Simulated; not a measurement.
Saddle point of CH$_{8}$AlNO$_{3}$, singlet (AlH₃O₃ ([OH][Al]([OH])[OH]) + CH₅N ([CH3][NH2]) → CH₆AlNO₂ ([CH3][NH][Al]([OH])[OH]) + H₂O (still joined by a long Al–O bond); bonds formed: O2–H5; dative contacts that become bonds: Al1–N6; bonds broken: H5–N6; bonds weakened to dative contacts: Al1–O2), PBE0-D4/def2-TZVP structure:

Al1  (-0.518, -0.785, -0.276)
O2  (0.877, -0.632, -1.579)
O3  (-0.140, -1.810, 1.030)
O4  (-1.898, -0.964, -1.274)
H5  (0.813, 0.365, -1.124)
N6  (0.046, 0.976, 0.039)
C7  (0.781, 1.381, 1.230)
H8  (0.599, -0.629, -2.499)
H9  (-0.193, -2.761, 0.998)
H10  (-2.738, -1.284, -0.956)
H11  (-0.593, 1.705, -0.253)
H12  (0.124, 1.591, 2.081)
H13  (1.392, 2.272, 1.048)
H14  (1.450, 0.575, 1.537)
(Å)

Energies are electronic, without zero-point energy. Barriers and step energies count from the start structure reached by relaxing down the imaginary mode; all methods use the PBE0-D4 structures, on which another method's saddle can fall below an end. Basis: def2-TZVPP, with def2-QZVPP for the basis limit; cores frozen in the correlated methods. B3LYP uses VWN-RPA correlation. Extrapolation: Hartree–Fock as exp(−7.88 √X), correlation as X^−2.97.

| method | barrier (kJ/mol) | step energy (kJ/mol) |
| --- | --- | --- |
| SPW92 | 85.9 | 96.4 |
| PBE-D4 | 101.3 | 101.5 |
| BLYP-D4 | 111.5 | 106.4 |
| r2SCAN-D4 | 112.2 | 107.6 |
| B97M-V | 123.6 | 106.4 |
| PBE0-D4 | 111.7 | 104.9 |
| B3LYP-D4 | ? | 108.6 |
| r2SCAN0-D4 | 118.6 | 108.7 |
| BHLYP-D4 | 131.7 | 112.4 |
| CAM-B3LYP-D4 | 120.5 | 109.3 |
| wB97X-V | 121.7 | 109.0 |
| wB97M-V | ? | 105.7 |
| B2PLYP | ? | 108.7 |
| PBE-QIDH | 119.3 | 107.9 |
| RPA on PBE | 122.1 | 109.5 |
| HF | 155.8 | 116.8 |
| MP2 | 119.6 | 109.3 |
| CCSD | 129.4 | 110.8 |
| CCSD(T) | 123.6 | 109.3 |

**Question.** Fill in the withheld barriers. (Judge from chemistry; the value comes from the calculation.)

**Answer.** Computed: B2PLYP 120.9; B3LYP-D4 118.8; wB97M-V 120.1 kJ/mol. Each is the energy of the saddle less that of the start structure, by the same method.

For comparison, the barrier by CCSD(T) at an estimated basis limit (MP2 extrapolated from triple and quadruple zeta, plus CCSD(T) − MP2 in triple zeta) is 125.5 kJ/mol.

T1 diagnostic: at most 0.012.

Labels in which every atom is bracketed show which atoms are joined, not bond orders.

For scale, one of the runs: CCSD(T)/def2-TZVPP, 309 basis functions, launched by `dft run in.yaml --threads 8 --pin off --events-out ev --progress --plain --max-ram 19148MiB`. Time: 5.9 min of wall clock on 8 CPU threads of an Intel Xeon; the host was shared. Peak host memory: 12 GiB.
